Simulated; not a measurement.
All-electron atom: Cr in [Ar] 3d5 4s1.

Calculated with a radial shooting solver on a logarithmic mesh with Libxc functionals: scalar-relativistic Kohn-Sham, PBE, spin-unpolarised, spherical densities, point nucleus.

Energy parts (Ry):
part                       energy
total                 -2101.05591
kinetic                2122.32601
electron-nucleus      -5013.94016
Hartree                 887.77714
exchange-correlation    -97.21890

Orbitals (lengths in bohr, moments of r in powers of bohr):
orbital	occ.	eigenvalue (Ry)	<1/r>	<r^4>
1s	2	-432.2430	23.88	0.00007591
2s	2	-49.03436	5.052	0.01806
2p	6	-41.21061	4.952	0.01414
3s	2	-5.43828	1.565	1.445
3p	6	-3.34002	1.424	2.177
3d	5	-0.21413	0.9644	41.50
4s	1	-0.29454	0.3781	335.7

The highest occupied level is 3d at -2.913 eV. Summed over all electrons, <r^2> = 39.66 bohr^2, which gives a Langevin (diamagnetic) susceptibility term of -31.4 x 10^-6 cm^3/mol. The density falls to 0.001 e/bohr^3 at r = 4.49 bohr.

Time and hardware: the run behind this needed 0.13 s (wall time) on one thread (processor not recorded).
